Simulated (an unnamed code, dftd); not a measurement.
System: CH3F3Si, charge 0, singlet. CH3F3Si (difluoromethyl(fluoro)silane, SMILES F[SiH2]C(F)F).
B3LYP-D3(BJ)/def2-TZVP minimum from the unnamed code:
```
Si
F 1 1.5972
H 1 1.4751 2 109.28
H 1 1.4751 3 112.20 2 121.37
C 1 1.9153 3 108.66 4 120.17
F 5 1.3760 1 110.44 3 59.47
F 5 1.3760 6 107.46 1 -120.52
H 5 1.0961 6 107.13 7 -114.85
```
Charge 0, spin multiplicity 1.

Quantity: enthalpy of formation at 298 K (by atomisation, with harmonic B3LYP-D3(BJ) thermal terms and the atoms' measured values of the G2/97 table; no spin-orbit terms), in kcal/mol. UHF or UKS for unpaired electrons; spin-orbit terms are left out. Correlated methods leave the cores frozen. Rows without X2C or -DK are non-relativistic. CBS(X,Y): correlation extrapolated as X^-3, Hartree-Fock from the larger set. A bracket is a step between two methods taken in the basis named. The functionals are non-relativistic, so their misses hold any scalar relativity. 'core' is core correlation in cc-pwCVTZ (1s frozen past Ne), 'X2C' scalar relativity in cc-pVTZ-DK, both at CCSD(T). Where a partner has so few electrons that a lower coupled-cluster level is exact, that level stands in.

```tsv
level	program	enthalpy of formation at 298 K (kcal/mol)	difference against the last row
r2SCAN-D4/def2-TZVPD	unnamed code + dftd4	-185.9	1.8
r2SCANh-D4/def2-TZVPD	unnamed code + dftd4	-178.6	9.1
wB97X-V/def2-TZVPD	unnamed code	-187.9	-0.2
CCSD/cc-pV(T+d)Z	unnamed code	-153.6	34.1
CCSDT(Q)/cc-pV(D+d)Z	unnamed code	-118.0	69.7
CCSD(T)/CBS(cc-pV(T+d)Z,cc-pV(Q+d)Z) + [CCSDT(Q) - CCSD(T)]/cc-pV(D+d)Z + core + X2C	unnamed code	-187.7	0.0
```
